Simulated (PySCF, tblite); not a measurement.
Isomers of C6H6ClO (doublet state). All values are computed: GFN2-xTB (tblite) harmonic vibrations without scaling, gas phase. This tight-binding method is rough: wavenumbers can miss measured ones by several per cent, in bad cases by 10 to 20. One conformer each. Open shells enter through the occupations alone, without spin polarisation, and single modes of such species can be off by tens of per cent.

Electronic energies: B3LYP/pcH-1 single points on the GFN2-xTB geometries (PySCF, gas phase).

```csv
SMILES,"electronic energy, lowest = 0 (kcal/mol)"
O=C1[CH]CC=C(Cl)C1,0.0
[CH2]OC1=CC(Cl)=CC1,33.1
COC1=CC(Cl)=C[CH]1,8.7
COC1=CC(Cl)=[C]C1,52.2
```

**Question.** How do GFN2-xTB zero-point energies change the relative energies?

**Answer.** 
```csv
SMILES,ZPE (kcal/mol),of it from modes above 1550 cm⁻¹,electronic (kcal/mol),"with ZPE, lowest = 0 (kcal/mol)",lowest mode (cm⁻¹),rings
O=C1[CH]CC=C(Cl)C1,62.9,30.1,0.0,0.0,42,1
COC1=CC(Cl)=C[CH]1,63.5,26.4,8.7,9.3,118,1
[CH2]OC1=CC(Cl)=CC1,61.8,28.8,33.1,32.0,128,1
COC1=CC(Cl)=[C]C1,62.8,30.4,52.2,52.2,77,1
```

The zero-point energies span 1.7 kcal/mol, from `[CH2]OC1=CC(Cl)=CC1` to `COC1=CC(Cl)=C[CH]1`. The order is unchanged.

**Question.** And how do the electronic energies of GFN2-xTB itself compare?

**Answer.** `O=C1[CH]CC=C(Cl)C1` 7.7; `COC1=CC(Cl)=C[CH]1` 0.0; `[CH2]OC1=CC(Cl)=CC1` 22.3; `COC1=CC(Cl)=[C]C1` 45.4 kcal/mol, lowest = 0. Against the energies above, taken from the same isomer `O=C1[CH]CC=C(Cl)C1`, the largest difference is 18.5 kcal/mol.

**Question.** What do entropy and thermal enthalpy add at 298.15 K and 1 bar (rigid rotor, harmonic oscillator, one conformer each)?

**Answer.** 
```json
{"SMILES": "O=C1[CH]CC=C(Cl)C1", "point group": "Cs", "symmetry number": "1", "S (cal/(mol K))": "89.1", "H − H(0) (kcal/mol)": "5.38", "ZPE + H − H(0) − TS (kcal/mol)": "41.7"}
{"SMILES": "COC1=CC(Cl)=C[CH]1", "point group": "Cs", "symmetry number": "1", "S (cal/(mol K))": "88.7", "H − H(0) (kcal/mol)": "5.49", "ZPE + H − H(0) − TS (kcal/mol)": "42.5"}
{"SMILES": "[CH2]OC1=CC(Cl)=CC1", "point group": "Cs", "symmetry number": "1", "S (cal/(mol K))": "89.4", "H − H(0) (kcal/mol)": "5.70", "ZPE + H − H(0) − TS (kcal/mol)": "40.9"}
```

S holds R ln(2S + 1) for the spin.

Not tabulated: `COC1=CC(Cl)=[C]C1` (point group not settled).

Wall time of the runs with 14 atoms in the input: PySCF (4 runs), 74 s to 2.8 min each. They ran on one thread of various Arm Neoverse and Intel Xeon processors. The times give a sense of scale. The hosts were shared with other jobs, which can slow a run.
